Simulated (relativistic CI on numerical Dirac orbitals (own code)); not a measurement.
Cn¹¹⁰⁺: sensitivity of the levels to the model

Base calculation: Dirac-Coulomb-Breit CI, KLI orbitals optimised for each configuration, model QED (radiative potential, 1s self-energy scaled to tabulated hydrogen-like ionisation energies up to Z = 110 and extrapolated), unscaled Slater integrals.

CI space: 1s², 1s2s, 1s2p, 1s3s, 1s3p, 1s3d, 1s4s, 1s4p, 1s4d, 1s4f, 1s5s, 1s5p, 1s5d, 1s5f, 1s5g, 1s6s, 1s6p, 1s6d, 2s². Levels of other configurations are missing.

Variants: (1) configuration mixing switched off. Shifts of the energy above 1s² ¹S0, in eV, for the lowest level and the first level of each name with at least 55 % of one term (blank where a level changes its place among those of its configuration and J or its character, or is not in the variant):

```csv
Level,Base,Δ(1)
1s² ¹S0,0,0
1s2s ³S1,154903,-3
1s2p ³P°1,154912,-3
1s2p ³P°0,155200,-1
1s2s ¹S0,155385,-2
1s2p ³P°2,167117,-3
1s2p ¹P°1,167193,-3
1s3p ³P°1,187526,-3
1s3s ³S1,187536,-3
1s3p ³P°0,187596,-3
1s3s ¹S0,187661,-4
1s3p ³P°2,191164,-3
1s3d ³D2,191166,-3
1s3d ³D1,191180,-3
1s3p ¹P°1,191189,-3
1s3d ³D3,191935,-3
1s3d ¹D2,191944,-3
1s4p ³P°1,198347,-3
1s4s ³S1,198352,-3
1s4p ³P°0,198374,-4
1s4s ¹S0,198401,-4
1s4p ³P°2,199847,-3
```

At this charge energies of transitions that change n are usually good to better than 1 %, and those within a shell (Δn = 0) to a few per cent.

Ionisation energy from the two ground configurations alone: base 210913 eV.

LS names give the leading component of a level, which can be under half, so a name can repeat, a term be missing and a line seem to break the LS rules.

Time and hardware: of two timed runs behind this, the shorter needed 2.9 s of wall time and the longer 3.3 s, on one thread (processor not recorded).
